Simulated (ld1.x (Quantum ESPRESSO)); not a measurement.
## Building the ultrasoft potential for oxygen (O) (PBE, scalar-relativistic).

```json
{
 "Element": "O (Z = 8)",
 "Generator": "ld1.x (Quantum ESPRESSO) 7.5",
 "Type": "ultrasoft",
 "Functional": "PBE",
 "Relativity": "scalar-relativistic",
 "Frozen core": "[He]",
 "Valence charge": "6",
 "Reference configuration": "2s2 2p3 (charge +1)",
 "Partial waves": "2s (bound): rcut 0.80, rcutus 0.85 bohr; 2s channel at -2.05 Ry: rcut 0.80, rcutus 0.85 bohr; 2p (bound): rcut 1.20, rcutus 1.70 bohr; 2p channel at -1.05 Ry: rcut 1.20, rcutus 1.70 bohr; 3d channel at 0.45 Ry: rcut 1.60, rcutus 1.85 bohr",
 "Local potential": "all-electron potential smoothed inside 1.65 bohr (lloc = -2)",
 "Core correction": "a·sin(br)/r model core inside 0.65 bohr",
 "Augmentation charge": "PSQ, radius 0.80 bohr"
}
```

Question: Does the generator finish with these settings?

Answer: Yes, a potential is produced and its reference levels are reproduced.

Question: Is the overlap operator S = 1 + Σ q|β⟩⟨β| positive definite (Bessel basis up to 400 Ry)?

Answer: No: its lowest eigenvalue is -0.202, in the s channel, so the generalised eigenproblem breaks down once the basis is large enough.

Question: Tests: 2s2 2p4; 2s2 2p2; 2s2 2p1; 2s2 2p0; 2s0 2p6; 2s2 2p3.5; 2s2 2p4.3. Which has the largest error in its energy relative to the reference configuration, and how large is it?

Answer: 2s2 2p0, with +710 meV (all-electron minus pseudo) on +164.36 eV.

The ghost test of this file was not conclusive. Its overlap operator is not positive definite in a basis up to 400 Ry (lowest eigenvalue s -0.20), so the file is unfit for use: the generalised eigenproblem breaks down once the basis is large enough, and its test numbers describe a broken file.

Timing: the run behind this took 2 s of wall time on one thread (processor not recorded).
